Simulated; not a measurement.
Results of a calculation; reference values are marked as such.
Cn I, configuration [Rn] 5f14 6d10 7s2 (a chosen configuration; the ground configuration is not known).

Level of theory: scalar-relativistic Kohn-Sham, PBEsol, spin-polarised, spherical densities, finite nucleus; Fermi nuclear charge, rms radius 6.07 fm (estimated from 0.836 A^(1/3) + 0.57 fm) (a radial shooting solver on a logarithmic mesh with Libxc functionals).

Energy parts (hartree):
total: -46898.6863
kinetic: 62046.3832
electron-nucleus: -124991.8034
Hartree: 16719.2077
exchange-correlation: -672.4738

Orbitals (lengths in bohr, moments of r in powers of bohr; r(max) is where P^2 peaks):
orbital  occ.  eigenvalue (hartree)   <1/r>    r(max)      <r^4>
1s          2             -7059.067   187.0  0.005273  6.229e-08
2s          2             -1436.786   44.16   0.03431  7.579e-06
2p          6             -1079.848   31.37   0.03185  9.216e-06
3s          2             -384.8008   15.73   0.09937  0.0002702
3p          6             -289.5810   12.28    0.1080  0.0004017
3d         10             -231.6777   11.04   0.08951  0.0003246
4s          2             -109.6430   6.874    0.2203   0.005044
4p          6             -78.83412   5.580    0.2468   0.008216
4d         10             -56.81106   4.989    0.2496    0.01001
4f         14             -36.35619   4.628    0.2102   0.009100
5s          2             -28.25273   3.257    0.4390    0.07294
5p          6             -17.99511   2.659    0.5033     0.1339
5d         10              -9.98457   2.269    0.5538     0.2304
6s          2              -4.98859   1.477    0.8713      1.284
5f         14              -2.66517   1.829    0.6128     0.5750
6p          6              -2.24940   1.130     1.060      3.390
7s          2              -0.34244  0.5193     2.070      74.82
6d         10              -0.29858  0.7448     1.392      24.18

The highest occupied level is 6d at -8.125 eV. The electron density at the nucleus is 4.048e+07 e/bohr^3 (large components only). Summed over all electrons, <r^2> = 77.96 bohr^2, which gives a Langevin (diamagnetic) susceptibility term of -61.7 x 10^-6 cm^3/mol. The density falls to 0.001 e/bohr^3 at r = 4.28 bohr.

The calculation behind this needed 0.49 s (wall time) on one thread of Arm Neoverse N1. The host was shared with other jobs.
